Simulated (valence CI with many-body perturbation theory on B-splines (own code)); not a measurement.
## Energy levels of Rf

Method: valence CI with perturbative core correlation (CI+MBPT): four valence electrons over a frozen Dirac-Fock core [Rn] 5f14, a basis of 9 s, 9 p, 10 d, 8 f, 5 g, 3 h, 1 i functions for each j, with the one-electron correlation potential Σ1 (screened to all orders), the two-electron term Σ2, the three-electron term Σ3, Breit, model QED; selected single and double excitations, second order for the rest, scaled by the run's own slope (own B-spline code, finite nucleus).

For open d shells near neutrality this method errs by about 400 cm⁻¹ on average, and by 1,000 to 3,000 in the worst levels. Among the levels kept, up to 400 cm⁻¹ of a level comes from second order outside the variational space, and about a tenth of that is noise between levels of different J, which matters for small intervals.

Levels 46 to 73 of 73, with energies above the lowest level, 6d2 7s2 3F_2. "Leading %" is the weight of the configuration and term that name the level; weights of strongly mixed levels are sums over their largest components and can fall short. In the jj column 3d3/2^4 stands for four electrons in 3d with j = 3/2. Lifetimes count E1, E2, E3, M1 and M2 decay at the calculated energies, and are blank where another channel may lead or the interval is too uncertain; long ones can be off by a factor of two.

```csv
No.,Configuration,Term,J,E (eV),Leading %,Lifetime,Second component,Leading jj
46,6d2 7s 7p,5F°,3,3.982,31,34.5 ns,13 % 6d2 7s 7p 5G°,6d3/2^2 7s 7p3/2 (38 %)
47,6d2 7s 7p,5P°,1,3.998,37,26.8 ns,29 % 6d2 7s 7p 3S°,6d3/2 6d5/2 7s 7p1/2 (52 %)
48,6d3 7s,3D,1,4.023,32,20.7 ns,15 % 7s2 7p2 3P,6d3/2 6d5/2^2 7s (22 %)
49,6d3 7s,5P,2,4.027,27,52.3 ns,18 % 6d3 7s 3F,6d3/2^2 6d5/2 7s (29 %)
50,6d2 7s 7p,5F°,4,4.111,48,195 ns,19 % 6d2 7s 7p 5D°,6d3/2 6d5/2 7s 7p1/2 (27 %)
51,6d2 7s 7p,5D°,1,4.139,44,21.7 ns,17 % 6d2 7s 7p 3D°,6d3/2^2 7s 7p3/2 (53 %)
52,6d2 7s 7p,5D°,2,4.150,43,28.8 ns,13 % 6d2 7s 7p 5F°,6d3/2^2 7s 7p3/2 (41 %)
53,7s2 7p2,1D,2,4.169,30,30.1 ns,27 % 7s2 7p2 3P,7s^2 7p1/2 7p3/2 (56 %)
54,6d2 7s 7p,5D°,0,4.171,86,204 ns,4 % 6d2 7s 7p 3P°,6d3/2^2 7s 7p3/2 (72 %)
55,6d3 7s,3H,5,4.179,44,19.0 μs,28 % 6d3 7s 3G,6d3/2^2 6d5/2 7s (46 %)
56,6d2 7s 7p,3F°,2,4.270,25,25.6 ns,23 % 6d2 7s 7p 5D°,6d3/2 6d5/2 7s 7p1/2 (35 %)
57,6d3 7s,3P,0,4.286,68,48.5 ns,6 % 6d2 7s2 3P,6d3/2^2 6d5/2 7s (62 %)
58,6d3 7s,3H,4,4.345,44,3.33 μs,24 % 6d3 7s 3G,6d3/2^2 6d5/2 7s (45 %)
59,6d2 7s 7p,3G°,3,4.370,42,52.5 ns,28 % 6d2 7s 7p 5D°,6d3/2 6d5/2 7s 7p1/2 (43 %)
60,6d 7s2 8s,3D,3,4.373,32,33.8 ns,30 % 6d3 7s 3D,6d5/2 7s^2 8s (32 %)
61,6d3 7s,3F,2,4.411,40,85.9 ns,19 % 6d3 7s 3D,6d3/2 6d5/2^2 7s (33 %)
62,6d2 7s 7p,5D°,4,4.420,46,40.5 ns,15 % 6d2 7s 7p 3F°,6d5/2^2 7s 7p1/2 (34 %)
63,6d 7s2 8p,3D°,1,4.430,42,15.2 ns,12 % 6d 7s2 8p 1P°,6d3/2 7s^2 8p1/2 (54 %)
64,6d 7s2 8p,3F°,2,4.438,43,59.5 ns,17 % 6d 7s2 8p 1D°,6d3/2 7s^2 8p1/2 (66 %)
65,6d2 7s 7p,5G°,5,4.484,32,151 ns,30 % 6d2 7s 7p 5F°,6d3/2 6d5/2 7s 7p3/2 (68 %)
66,6d2 7s 7p,5S°,2,4.489,37,70.9 ns,12 % 6d2 7s 7p 5D°,6d3/2 6d5/2 7s 7p1/2 (47 %)
67,6d2 7s 7p,5D°,3,4.494,36,82.3 ns,22 % 6d2 7s 7p 3G°,6d3/2 6d5/2 7s 7p1/2 (58 %)
68,6d2 7s 7p,3D°,1,4.506,42,21.9 ns,12 % 6d2 7s 7p 5D°,6d3/2 6d5/2 7s 7p1/2 (29 %)
69,6d2 7s 7p,1S°,0,4.508,45,51.1 ns,19 % 6d2 7s 7p 3P°,6d3/2 6d5/2 7s 7p1/2 (54 %)
70,6d 7s2 8s,1D,2,4.534,35,13.3 ns,24 % 6d 7s2 8s 3D,6d5/2 7s^2 8s (59 %)
71,6d3 7s,3P,1,4.562,32,36.9 ns,32 % 6d 7s 7p2 5F,6d3/2 7s 7p1/2^2 (35 %)
72,6d 7s2 8s,3D,3,4.601,42,15.8 ns,23 % 6d3 7s 3D,6d5/2 7s^2 8s (42 %)
73,6d2 7s 7p,3H°,4,4.615,32,226 ns,24 % 6d2 7s 7p 3G°,6d3/2 6d5/2 7s 7p1/2 (57 %)
```

Names give the largest LS component (configuration and term), which can be under half, so a name can repeat, a term be missing and a line seem to break the LS rules; names also repeat where a configuration has a term twice.

Time and hardware: a run of the calculation behind this needed 12 min on one thread of Intel Xeon at 2.3 GHz. The host was shared with other jobs.
